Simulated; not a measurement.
Reactions of C4H6O2, SMILES `C=CCC(=O)O`.

Gas-phase electronic energies from the program, PBE0-D4/def2-TZVP geometries. CBS: MP2 limit from def2 TZ/QZ plus the TZ coupled-cluster correction, frozen cores. This one scheme is used for every species. Double bonds are as drawn, so ΔE can hold a change between cis and trans. Functionals use def2-TZVPP. B3LYP here is the variant with VWN-RPA as its local correlation; programs differ in this. Elements past krypton have def2 core potentials. For In outer-core shells are correlated without core-valence functions, which leaves a few kJ/mol of doubt a bond. Each species was taken in one conformer, which may not be the lowest.

```csv
reaction,HF/CBS(def2) (kJ/mol),B3LYP-D4 (kJ/mol),ωB97M-V (kJ/mol),MP2/CBS(def2) (kJ/mol)
`C=CCC(=O)O` → `CC(=O)/C=C\O`,36,0,10,10
`C=CCC(=O)O` + `[F][InH2]` → `C=[CH][InH][F]` + acetic acid,-19,-23,-22,-34
`C=CCC(=O)O` → `COC1C=CO1`,253,234,227,228
`C=CCC(=O)O` → `C/C=C(\O)C=O`,97,73,83,82
`C=CCC(=O)O` → `O=CCC1CO1`,164,157,151,151
`C=CCC(=O)O` + `C[SiH2]F` → `O=C(O)C[SiH2]F` + propene,6,3,3,4
`C=CCC(=O)O` + H₂ → `C=CCC=O` + H₂O,5,19,21,11
`C=CCC(=O)O` → `O=CC1(O)CC1`,131,114,106,102
`C=CCC(=O)O` + H₂S → `O=C(O)CS` + ethylene,29,26,29,28
```

Question: Give the CCSD(T)/CBS values in the same order. (An estimate is asked.)

Answer: the program gave: 14, -29, 227, 82, 154, 4, 9, 111, 28 kJ/mol.

Largest T1 diagnostic: 0.017, for `CC(=O)/C=C\O`.

Wall times of runs on species here (2 to 12 atoms): PBE0-D4/def2-TZVPP single point (18 runs), 0.05 to 7 s each; PBE0-D4/def2-TZVP vibrational analysis (13 runs), 0.15 s to 4.8 min each. They ran on 2 to 4 threads of various AMD EPYC, Arm Neoverse and Intel Xeon processors (where recorded). Some hosts were shared, and the program was a development build.
